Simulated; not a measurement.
Values are calculated unless marked as measured or tabulated.
Problem. All-electron atom: Rn33+ in [Kr] 4d10 4f7. Level of theory: Dirac Kohn-Sham, LB94 model potential, spin-unpolarised, spherical densities, finite nucleus; open shells fill j = l - 1/2 first; Fermi nuclear charge, rms radius 5.6915 fm (a radial shooting solver on a logarithmic mesh with Libxc functionals).

Spin-orbit splittings of the eigenvalues, e(l+1/2) - e(l-1/2), with zeta = 2 splitting/(2l+1) and mean radii in bohr:

shell  occ.  splitting (eV)  zeta (eV)  <r> j=l-1/2  <r> j=l+1/2
2p        6            2772       1848      0.05090      0.06033
3p        6               ?          ?       0.1525       0.1693
3d       10           132.3      52.92       0.1466       0.1516
4p        6           172.9      115.2       0.3433       0.3739
4d       10           34.13      13.65       0.3672       0.3761
4f        7           9.402      2.686       0.3536       0.3575

Estimate the 3p splitting.

Solution. 630.2 eV (zeta = 420.1 eV).

Timing: the calculation behind this took 0.16 s (wall time) on one thread (processor not recorded).
